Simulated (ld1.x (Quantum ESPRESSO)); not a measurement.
astatine (At) TM: all-electron and pseudo phase curves

At (Z = 85), norm-conserving Troullier–Martins (Kleinman–Bylander form), made with ld1.x (Quantum ESPRESSO) 7.5 (BP86, scalar-relativistic). Core [Kr] 4d10 4f14, reference 5s2 5p6 5d10 6s2 6p5. Waves: 5s (bound): rc 0.95 bohr; 5d (bound): rc 1.35 bohr; 5p (bound): rc 0.90 bohr. Local part: the p channel. Core correction: none.

Occupied shells without a wave of their own: 6p, 6s. They enter only through the test configuration that unscreens the potential.

The phase is arctan(r·u′/u) with u = r·R(r), unwrapped; energies in Ry, scanned from -16 to 5 Ry. A pole is an energy at which the radial function vanishes at the test radius. The pseudo phase is shifted by a multiple of π to meet the all-electron one at the reference energy, and phase errors are pseudo minus all-electron; the curves can meet again beyond the range given. Levels narrower than the energy grid can be missing from the lists of poles.

Problem. For each channel, where are the poles, and over which energies does the pseudopotential scatter like the atom?

Solution.

| channel | radius (bohr) | reference energy (Ry) | poles, all-electron | poles, pseudo | unbroken range about the reference energy with phases within 0.05 rad | phase error 1 Ry above the reference energy (rad) |
| --- | --- | --- | --- | --- | --- | --- |
| s | 1.49 | -13.72 | -13.28 | -13.28 | below -2.5 | -0.000 |
| p | 1.49 | -8.59 | -7.58 | -7.58 | below 2.1 | -0.000 |
| d | 1.49 | -2.92 | -0.47 | -0.47 | the whole range | +0.000 |

The potential misses its own reference levels by up to 1.2 eV, so it is not fit for use.

Phases in the p channel:

```csv
E (Ry),all-electron,pseudo
-16.00,1.358,1.358
-15.52,1.351,1.351
-15.04,1.344,1.344
-14.56,1.335,1.335
-14.08,1.325,1.325
-13.60,1.313,1.313
-13.12,1.299,1.299
-12.64,1.282,1.281
-12.16,1.259,1.259
-11.68,1.229,1.228
-11.20,1.185,1.184
-10.72,1.113,1.113
-10.24,0.979,0.978
-9.76,0.644,0.641
-9.28,-0.331,-0.335
-8.80,-1.146,-1.147
-8.32,-1.415,-1.415
-7.84,-1.531,-1.531
-7.36,-1.597,-1.597
-6.88,-1.640,-1.641
-6.40,-1.672,-1.673
-5.92,-1.698,-1.698
-5.44,-1.719,-1.720
-4.96,-1.739,-1.740
-4.48,-1.757,-1.758
-4.00,-1.774,-1.776
-3.52,-1.792,-1.794
-3.04,-1.810,-1.813
-2.56,-1.829,-1.833
-2.08,-1.850,-1.854
-1.60,-1.873,-1.878
-1.12,-1.898,-1.905
-0.64,-1.927,-1.935
-0.16,-1.961,-1.972
0.32,-2.001,-2.015
0.80,-2.049,-2.068
1.28,-2.109,-2.135
1.76,-2.185,-2.223
2.24,-2.285,-2.339
2.72,-2.418,-2.497
3.20,-2.597,-2.712
3.68,-2.834,-2.992
4.16,-3.124,-3.310
4.64,-3.429,-3.612
```

Timing: the calculation behind this took 8.3 s (wall time) on one thread (processor not recorded).
